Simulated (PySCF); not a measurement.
Spectrum to structure. Level of theory: TDDFT CAM-B3LYP/def2-SVPD, vertical, gas phase, core orbitals frozen in the response in PySCF 2.14.0, density-fitted response routines. Geometries: PBE0-D3(BJ)/def2-SVP, one conformer each. Relativistic effects are left out although some hold elements past zinc.

| state | λ (nm) | f |
| --- | --- | --- |
| S1 | 256.9 | 0.0057 |
| S2 | 234.9 | 0.0000 |
| S3 | 227.0 | 0.042 |
| S4 | 203.6 | 0.0001 |
| S5 | 197.6 | 0.0050 |
| S6 | 195.2 | 0.0011 |
| S7 | 194.7 | 0.0061 |
| S8 | 176.8 | 0.025 |
| S9 | 175.4 | 0.780 |
| S10 | 172.4 | 0.192 |

Question: Which structure fits?
A. `B[C@@H]1CC[BH2-][N+]1(C)C`
B. `C#C[C@@H]1CC[BH2-][N+]1(C)C`
C. `CC(C)(C)c1ccccc1`
D. `C#[C][GeH2][c]1ccncc1`

Answer: D. Its S1, at 4.83 eV, is the lowest among the candidates; the nearest of the others has S1 at 5.38 eV. S1 is HOMO→LUMO (93%). Löwdin shares by element: HOMO nitrogen 52%, carbon 27% or more (atoms not listed hold the other 21%); LUMO carbon 44% or more, nitrogen 19% (atoms not listed hold the other 37%). At the same level the other candidates give, for their lowest levels:
- `B[C@@H]1CC[BH2-][N+]1(C)C`: 230 nm (f 0.002); 224 nm (f 0.005); 216 nm (f 0.003); 206 nm (f 0.001); 180 nm (f 0.003); T1 4.93 eV; HOMO -8.70, LUMO -0.80 eV
- `C#C[C@@H]1CC[BH2-][N+]1(C)C`: 198 nm (f 0.000); 184 nm (f 0.002); 179 nm (f 0.001); 171 nm (f 0.025); 166 nm (f 0.011); T1 5.30 eV; HOMO -8.79, LUMO 1.08 eV
- `CC(C)(C)c1ccccc1`: 228 nm (f 0.001); 204 nm (f 0.019); 180 nm (f 0.000); 177 nm (f 0.613); 177 nm (f 0.690); T1 4.07 eV; HOMO -8.17, LUMO 0.88 eV

Shape of the structure used: `[CH:1]#[C:2][GeH2:3][c:4]1[cH:5][cH:6][n:7][cH:8][cH:9]1`: C2–Ge3–C4–C5 163°.
Triplets come from the Tamm–Dancoff approximation.

Time and hardware: 4 timed runs behind this (TDDFT CAM-B3LYP/def2-SVPD; inputs of 16 to 24 atoms) took 6.3 to 23 min of wall time each, on one thread of Arm Neoverse N1 or Arm Neoverse V2 (where recorded). Some hosts were shared, so the times are rough.
